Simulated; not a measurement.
Values are calculated unless marked as measured or tabulated.
Q: Es45+, configuration [Kr] 4d10 4f8. Level of theory: non-relativistic Kohn-Sham, LDA (Slater exchange, Perdew-Wang correlation), spin-unpolarised, spherical densities, point nucleus; relativity is left out, which matters for an element this heavy (a radial shooting solver on a logarithmic mesh with Libxc functionals). Some entries of the table are withheld. Estimate them.

orbital,occ.,eigenvalue (hartree),<1/r> (bohr^-1),r(max) (bohr)
1s,2,-4365.374,(1),0.01014
2s,2,-824.6119,23.42,(2)
2p,6,-802.1332,23.47,0.04233
3s,2,-261.7125,9.336,0.1470
3p,6,-250.6447,9.305,(3)
3d,10,-229.9888,9.255,0.1067
4s,2,-111.8454,4.486,(4)
4p,6,-106.5984,4.429,0.3056
4d,10,-96.90340,4.319,(5)
4f,8,-83.87568,4.149,0.2369

A: 
(1) 1s <1/r> (bohr^-1): 98.40
(2) 2s r(max) (bohr): 0.05477
(3) 3p r(max) (bohr): 0.1374
(4) 4s r(max) (bohr): 0.3105
(5) 4d r(max) (bohr): 0.2900

The calculation behind this needed 0.08 s (wall time) on one thread (processor not recorded).
